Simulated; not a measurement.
All-electron atom: Pa+ in [Rn] 5f2 7s2. Calculated with a radial shooting solver on a logarithmic mesh with Libxc functionals: scalar-relativistic Kohn-Sham, PBE, spin-polarised, spherical densities, finite nucleus; open shells are filled with parallel spins first (spin-orbit coupling, left out, can overturn this in heavy ions); Fermi nuclear charge, rms radius 5.6995 fm.

Normalised radial functions P(r) = r R(r), r in bohr:

| r | 6s up | 5f up |
|---|---|---|
| 0.0005507 | 0.0426 | 0.0000 |
| 0.0007584 | 0.0530 | 0.0000 |
| 0.001036 | 0.0650 | 0.0000 |
| 0.001427 | 0.0790 | 0.0000 |
| 0.001949 | 0.0938 | 0.0000 |
| 0.002684 | 0.1089 | 0.0000 |
| 0.003697 | 0.1216 | 0.0000 |
| 0.00505 | 0.1276 | 0.0000 |
| 0.006955 | 0.1213 | 0.0000 |
| 0.009578 | 0.0948 | 0.0001 |
| 0.01309 | 0.0428 | 0.0003 |
| 0.01802 | -0.0375 | 0.0008 |
| 0.02462 | -0.1267 | 0.0024 |
| 0.0339 | -0.1884 | 0.0070 |
| 0.04669 | -0.1583 | 0.0191 |
| 0.06378 | -0.0061 | 0.0465 |
| 0.08784 | 0.2033 | 0.1041 |
| 0.121 | 0.2549 | 0.2023 |
| 0.1653 | 0.0015 | 0.3226 |
| 0.2276 | -0.3402 | 0.4043 |
| 0.3109 | -0.2536 | 0.3388 |
| 0.4282 | 0.2953 | 0.0584 |
| 0.5896 | 0.5344 | -0.3628 |
| 0.8055 | -0.0265 | -0.7173 |
| 1.109 | -0.8031 | -0.8507 |
| 1.515 | -0.9617 | -0.7523 |
| 2.087 | -0.5701 | -0.5252 |
| 2.874 | -0.1816 | -0.2941 |
| 3.926 | -0.0310 | -0.1349 |
| 5.407 | -0.0022 | -0.0446 |
| 7.446 | 0.0000 | -0.0095 |
| 10.17 | 0.0000 | -0.0011 |

6s up: eigenvalue -53.394 eV, 5 radial nodes at r = 0.0157, 0.0644, 0.165, 0.365, 0.797 bohr, <r> = 1.51 bohr, 90 % of the charge inside 2.14 bohr. 5f up: eigenvalue -9.980 eV, 1 radial node at r = 0.449 bohr, <r> = 1.54 bohr, 90 % of the charge inside 2.51 bohr.

Run time: the run behind this needed 0.36 s on one thread (processor not recorded).
